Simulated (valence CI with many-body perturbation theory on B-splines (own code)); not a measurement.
# Es LXXIX: what the settings do

Computed by valence CI with perturbative core correlation (CI+MBPT): three valence electrons over a frozen Dirac-Fock core [Ar], radial functions for each j: 6 s, 6 p, 5 d, 5 f, 1 g, with the one-electron correlation potential Σ1, the two-electron term Σ2, the three-electron term Σ3, Breit, model QED; selected CI, second order for the rest, scaled by the run's own slope (own B-spline code, finite nucleus).

No measured spectrum was set against this ion. As an estimate, large intervals hold to a few tenths of a per cent, small ones and those within an open d or f shell to about a per cent. Only levels of the ground parity were solved; by the run's estimate the other parity begins above the list, which can be wrong where configurations are misplaced.

The reference run has the lowest level (3d3/2^3) J=3/2 and an ionisation energy of 10595.9 eV. Its largest variational space holds 1996 state functions.

Levels are named by their leading jj configuration (3d3/2^4 stands for four electrons in 3d with j = 3/2), which in mixed levels can hold well under half, so a name can repeat and another be missing. Letters in brackets count levels of one name in rising energy.

Changed runs:
A. screening of Σ1 on → off; averaging of valence orbitals over low configurations on → off
B. natural orbitals for correlation on → off; highest l with Σ1, explicit Σ2 and valence Breit (higher l get mean screening factors) 3 → 2
C. scale of Σ1 1 → 0; scale of Σ2 1 → 0; three-electron term on → off
D. size limit of the variational space 10000 → 100; second order for the rest on → off (bad on purpose)

Excitation energies of the reference run in cm⁻¹, and shifts in cm⁻¹:

```csv
Level,Reference,A,B,C,D
(3d3/2^2 3d5/2) J=5/2 [a],2231870,+570,-1248,-11436,+820
(3d3/2^2 3d5/2) J=3/2,2301280,+486,-803,-10043,+1728
(3d3/2^2 3d5/2) J=9/2,2326560,+453,-843,-11199,-7.3
(3d3/2^2 3d5/2) J=7/2,2344930,+455,-745,-9735,+780
(3d3/2^2 3d5/2) J=1/2,2363930,+400,-410,-8306,-782
(3d3/2^2 3d5/2) J=5/2 [b],2661800,+187,+1387,-4457,+3286
Ionisation energy (eV),10595.9,+0.052,-0.4,-9.5,-0.15
```

Cost: 5 timed runs behind this needed 8.8 to 14 s of wall time each (median 12 s), on one thread of Arm Neoverse V2. The hosts were shared with other jobs.
